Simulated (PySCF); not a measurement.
## A survey of 29Si NMR shifts

A single conformation, non-relativistic, one averaged value for each set of equivalent atoms, no solvent model. NMR shieldings at PBE0/pcSseg-1/GIAO; coordinates at the GFN2-xTB level; PySCF 2.14.0 with density-fitted response routines.

Shieldings were converted by a linear fit to measured shifts: 29Si (scatter 8.9 ppm rms, 25.8 ppm with the 6 outliers that the fit left out vs TMS, solution or neat liquid). Occasional misses reach two or three times the rms, and more in compound classes unlike the fitted ones.

Task: Give the 29Si shifts of `N#CCC[C@@H](F)[SiH3]`.

Result: 
| compound | environment | δ (ppm) |
| --- | --- | --- |
| N#CCC[C@@H](F)[SiH3] | silicon bonded to C, 3 H | -63.2 |

Task: Order these by 29Si shift, lowest first.
A. CO/C=N\[SiH3]
B. C[SiH2]/C=C(/Cl)C(=O)C(C)C
C. C=C[Si@H](Cl)C1=C(Cl)CC1

Result: A (-65.1 ppm, silicon bonded to N, 3 H), B (-56.9 ppm, silicon bonded to 2 C, 2 H), C (-26.2 ppm, silicon bonded to 2 C, Cl, H).

Run times: 4 timed runs behind this (PBE0/pcSseg-1 NMR shielding; inputs of 12 to 23 atoms) took 20 s to 2.5 min of wall time each, on one thread of Arm Neoverse N1 or Intel Xeon at 2.5 GHz. The hosts were shared, so the times are rough.
